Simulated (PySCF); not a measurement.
From computed data to an observable: dipole moment from atomic charges

B(H)(Cl)2(OH2) (BCl2H3O), SMILES ClBCl.O (of its parts, which are bonded in the computed structure), neutral, multiplicity 1. Atoms are numbered in the order given.

```xyz
7

B      0.6090    -0.1647     0.0000
H      1.8106    -0.3042     0.0000
Cl    -0.0944     0.5331    -1.5496
Cl    -0.0944     0.5331     1.5496
O     -0.0457    -1.7069     0.0000
H     -0.6400    -1.6715    -0.7886
H     -0.6400    -1.6715     0.7886
```
Charge 0, spin multiplicity 1.

The structure is a stationary point at PBE-D3(BJ)/def2-SVP.

Charges (e) from ωB97X/def2-TZVPD (PySCF):

| atom | ESP fit | IAO |
|---|---|---|
| B1 | 0.028 | 0.071 |
| H2 | 0.026 | 0.005 |
| Cl3 | -0.191 | -0.202 |
| Cl4 | -0.191 | -0.202 |
| O5 | -0.400 | -0.472 |
| H6 | 0.364 | 0.400 |
| H7 | 0.364 | 0.400 |

The dipole moment of the full density is 3.79 D.

Problem. What dipole moment does each set of point charges give, and which comes closer to that of the density?

Solution. 
μ = Σ q r, and 1 e Å = 4.8032 D.
ESP fit: Σ q r = (-0.347, -0.750, 0.000) e Å, |μ| = 3.97 D.
IAO: Σ q r = (-0.400, -0.760, 0.000) e Å, |μ| = 4.13 D.
ESP fit comes closer in size. Point charges leave out the atoms' own dipoles (lone pairs, polarised bonds); fits to the potential absorb them, partitions of the density don't.
